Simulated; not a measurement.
Species: Po33+. Configuration: [Kr] 4d10 4f5.

Calculated with a radial shooting solver on a logarithmic mesh with Libxc functionals: scalar-relativistic Kohn-Sham, BLYP, spin-polarised, spherical densities, finite nucleus; open shells are filled with parallel spins first (spin-orbit coupling, left out, can overturn this in heavy ions); Fermi nuclear charge, rms radius 5.5628 fm.

Energy parts (eV):
| part | energy |
|---|---|
| total | -588210.80 |
| kinetic | 671113.40 |
| electron-nucleus | -1408915.47 |
| Hartree | 159273.98 |
| exchange-correlation | -9682.72 |

Orbitals (lengths in bohr, moments of r in powers of bohr):
| orbital | occ. | eigenvalue (eV) | <r^4> |
|---|---|---|---|
| 1s up | 1 | -94424.99 | 3.136e-07 |
| 1s down | 1 | -94425.01 | 3.136e-07 |
| 2s up | 1 | -18031.38 | 0.00004479 |
| 2s down | 1 | -18031.13 | 0.00004478 |
| 2p up | 3 | -15564.62 | 0.00003776 |
| 2p down | 3 | -15564.42 | 0.00003775 |
| 3s up | 1 | -5282.713 | 0.001576 |
| 3s down | 1 | -5275.955 | 0.001571 |
| 3p up | 3 | -4579.020 | 0.001767 |
| 3p down | 3 | -4572.077 | 0.001760 |
| 3d up | 5 | -3884.881 | 0.001347 |
| 3d down | 5 | -3879.559 | 0.001339 |
| 4s up | 1 | -2059.409 | 0.02840 |
| 4s down | 1 | -2049.578 | 0.02854 |
| 4p up | 3 | -1815.542 | 0.03564 |
| 4p down | 3 | -1806.283 | 0.03585 |
| 4d up | 5 | -1547.721 | 0.04038 |
| 4d down | 5 | -1538.523 | 0.04073 |
| 4f up | 5 | -1269.440 | 0.03632 |
| 4f down | 0 | -1258.901 | 0.03693 |

The highest occupied level is 4f up at -1269.4 eV. Spin moment in Bohr magnetons: 5. The spin density at the nucleus is -52.2 e/bohr^3 (1s 0.2, 2s -11.3, 3s -108.0, 4s 66.9). The density falls to 0.001 e/bohr^3 at r = 1.11 bohr. Summed over all electrons, <r^2> = 4.214 bohr^2, which gives a Langevin (diamagnetic) susceptibility term of -3.34 x 10^-6 cm^3/mol. For comparison, the ionisation energy in NIST's Atomic Spectra Database is 1320 eV (theoretical). In exact Kohn-Sham theory the highest level is minus the ionisation energy; the functional's error, spin-orbit coupling or QED terms that a run lacks, the filling of open shells and the uncertainty of a tabulated value can all part the two. The electron density at the nucleus is 3.486e+06 e/bohr^3 (large components only).

The calculation behind this took 0.26 s of wall time on one thread (processor not recorded).
